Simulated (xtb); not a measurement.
xtb input (GFN2-xTB):

```bash
xtb mol.xyz --gfn 2 --ohess tight --chrg -1 --uhf 0
```
mol.xyz:
```
11

C     -2.17775962     0.28688681     0.26052552
C     -1.16950514    -0.03785880    -0.53730147
C     -0.04885041    -0.82670840     0.16146127
Si     1.41666983     0.24352687    -0.05137525
H     -3.08004626     0.89476658    -0.04331403
H     -2.25216266    -0.01369854     1.35811690
H     -0.21967482    -1.11572039     1.16814945
H      0.18663668    -1.70793437    -0.45495895
H      1.91154101     0.42864488    -1.47361169
H      1.27249348     1.66118545     0.45400124
H      2.68721048    -0.32613318     0.61757005
```

End of the output:

```
       1    139.81    -0.83676 ( 98.39%)    -0.75160 (  1.61%)    -0.83539
       2    276.85    -0.46304 ( 99.89%)    -0.54937 (  0.11%)    -0.46313
   ------------------------------------------------------------------------

   temp. (K)  partition function   enthalpy   heat capacity  entropy
                                   cal/mol     cal/K/mol   cal/K/mol   J/K/mol
 298.15  VIB   5.62                 1828.345     15.437      9.559
         ROT  0.638E+05              888.752      2.981     24.966
         INT  0.358E+06             2717.098     18.418     34.525
         TR   0.581E+27             1481.254      4.968     38.687
         TOT                        4198.3518    23.3862    73.2123   306.3202

       T/K    H(0)-H(T)+PV         H(T)/Eh          T*S/Eh         G(T)/Eh
   ------------------------------------------------------------------------
    298.15    0.669050E-02    0.827494E-01    0.347855E-01    0.479639E-01
   ------------------------------------------------------------------------

         :::::::::::::::::::::::::::::::::::::::::::::::::::::
         ::                  THERMODYNAMIC                  ::
         :::::::::::::::::::::::::::::::::::::::::::::::::::::
         :: total free energy         -11.746706368165 Eh   ::
         ::.................................................::
         :: total energy              -11.794670274205 Eh   ::
         :: zero point energy           0.076058924499 Eh   ::
         :: G(RRHO) w/o ZPVE           -0.028095018458 Eh   ::
         :: G(RRHO) contrib.            0.047963906041 Eh   ::
         :::::::::::::::::::::::::::::::::::::::::::::::::::::

optimized geometry written to: xtbopt.xyz

           -------------------------------------------------
          | TOTAL ENERGY              -11.794670274205 Eh   |
          | TOTAL ENTHALPY            -11.711920850291 Eh   |
          | TOTAL FREE ENERGY         -11.746706368165 Eh   |
          | GRADIENT NORM               0.000618290589 Eh/α |
          | HOMO-LUMO GAP               3.422308176401 eV   |
           -------------------------------------------------

------------------------------------------------------------------------
------------------------------------------------------------------------
 total:
 SCF:
 ANC optimizer:
 analytical hessian:
Note: The following floating-point exceptions are signalling: IEEE_UNDERFLOW_FLAG IEEE_DENORMAL
normal termination of xtb
```

It need not be the lowest isomer of its formula. Whether it binds its extra electron was not tested at this geometry.
